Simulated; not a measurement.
Program: an electronic-structure code.

Input file:

```yaml
crystal:
  periodic: [false, false, false]
  atoms:
    - { symbol: C, position_ang: [-1.639832, -0.813424, -0.394451] }
    - { symbol: C, position_ang: [-0.526426, -0.363154, 0.200758] }
    - { symbol: C, position_ang: [0.551168, -1.226941, 0.765652] }
    - { symbol: Si, position_ang: [2.237821, -0.913204, -0.048303] }
    - { symbol: O, position_ang: [-0.219918, 0.954234, 0.334121] }
    - { symbol: Si, position_ang: [-1.132135, 2.264222, -0.199692] }
    - { symbol: H, position_ang: [-2.387066, -0.138583, -0.819718] }
    - { symbol: H, position_ang: [-1.828293, -1.884241, -0.470013] }
    - { symbol: H, position_ang: [0.288589, -2.289574, 0.661175] }
    - { symbol: H, position_ang: [0.666992, -1.015007, 1.843386] }
    - { symbol: H, position_ang: [2.815583, 0.397323, 0.370558] }
    - { symbol: H, position_ang: [3.181655, -1.998859, 0.36371] }
    - { symbol: H, position_ang: [2.094979, -0.935937, -1.536243] }
    - { symbol: H, position_ang: [-1.308678, 2.207677, -1.680693] }
    - { symbol: H, position_ang: [-0.346516, 3.462115, 0.193864] }
    - { symbol: H, position_ang: [-2.470824, 2.270955, 0.46009] }
basis:
  gaussian: { orbitals: def2-SVP }
hamiltonian:
  xc: pbe0
  dispersion: d4
neb:
  order_check: false
  images: 2
  f_tol: 0.05
  max_iterations: 8
  initial_path: idpp
  climbing: true
  final_atoms:
    - { symbol: H, position_ang: [-1.43778828, 2.07872, -1.72799601] }
    - { symbol: H, position_ang: [-2.34220123, 2.39817531, 0.5125501] }
    - { symbol: H, position_ang: [-0.23155836, 3.47285442, -0.11161254] }
    - { symbol: H, position_ang: [1.87670196, -1.17014137, -1.67025632] }
    - { symbol: H, position_ang: [3.16037144, -2.0538463, 0.19748091] }
    - { symbol: H, position_ang: [2.83475687, 0.33783645, -0.01548104] }
    - { symbol: H, position_ang: [0.85778018, -0.86152246, 1.84280401] }
    - { symbol: H, position_ang: [0.30878014, -2.22692657, 0.84236522] }
    - { symbol: H, position_ang: [-1.91712578, -1.85442756, -0.06673422] }
    - { symbol: H, position_ang: [-2.47551007, -0.13064839, -0.51098656] }
    - { symbol: Si, position_ang: [-1.09025761, 2.27348896, -0.28994267] }
    - { symbol: O, position_ang: [-0.15900855, 0.98831864, 0.26792325] }
    - { symbol: Si, position_ang: [2.19145099, -0.99288217, -0.21966134] }
    - { symbol: C, position_ang: [0.60738456, -1.16917605, 0.81215659] }
    - { symbol: C, position_ang: [-0.50968743, -0.3239086, 0.29791487] }
    - { symbol: C, position_ang: [-1.69698984, -0.78831231, -0.11632324] }
```

Launched with:

```bash
$ dft run input.yaml --threads 2 --pin off --max-ram 3072MiB --backend cpu --events-out ev --progress --plain --runs-dir out
```

Task: What happens when this is run?

Result: The input was rejected before any iteration.

```
Error: 12 input errors — fix all and re-run
  1. invalid value for `neb.final_atoms`: atom 0 is H but atom 0 of crystal.atoms is C — the final endpoint must list the same atoms in the same order
  2. invalid value for `neb.final_atoms`: atom 1 is H but atom 1 of crystal.atoms is C — the final endpoint must list the same atoms in the same order
  3. invalid value for `neb.final_atoms`: atom 2 is H but atom 2 of crystal.atoms is C — the final endpoint must list the same atoms in the same order
  4. invalid value for `neb.final_atoms`: atom 3 is H but atom 3 of crystal.atoms is Si — the final endpoint must list the same atoms in the same order
  5. invalid value for `neb.final_atoms`: atom 4 is H but atom 4 of crystal.atoms is O — the final endpoint must list the same atoms in the same order
  6. invalid value for `neb.final_atoms`: atom 5 is H but atom 5 of crystal.atoms is Si — the final endpoint must list the same atoms in the same order
  7. invalid value for `neb.final_atoms`: atom 10 is Si but atom 10 of crystal.atoms is H — the final endpoint must list the same atoms in the same order
  8. invalid value for `neb.final_atoms`: atom 11 is O but atom 11 of crystal.atoms is H — the final endpoint must list the same atoms in the same order
  9. invalid value for `neb.final_atoms`: atom 12 is Si but atom 12 of crystal.atoms is H — the final endpoint must list the same atoms in the same order
 10. invalid value for `neb.final_atoms`: atom 13 is C but atom 13 of crystal.atoms is H — the final endpoint must list the same atoms in the same order
 11. invalid value for `neb.final_atoms`: atom 14 is C but atom 14 of crystal.atoms is H — the final endpoint must list the same atoms in the same order
 12. invalid value for `neb.final_atoms`: atom 15 is C but atom 15 of crystal.atoms is H — the final endpoint must list the same atoms in the same order
```

Cost: the PBE0-D4/def2-SVP path search behind this (16 atoms in its input) lasted 0.02 s of wall time on 2 threads of AMD EPYC 9R45 (Zen 5). The host was shared, and the program was a development build.
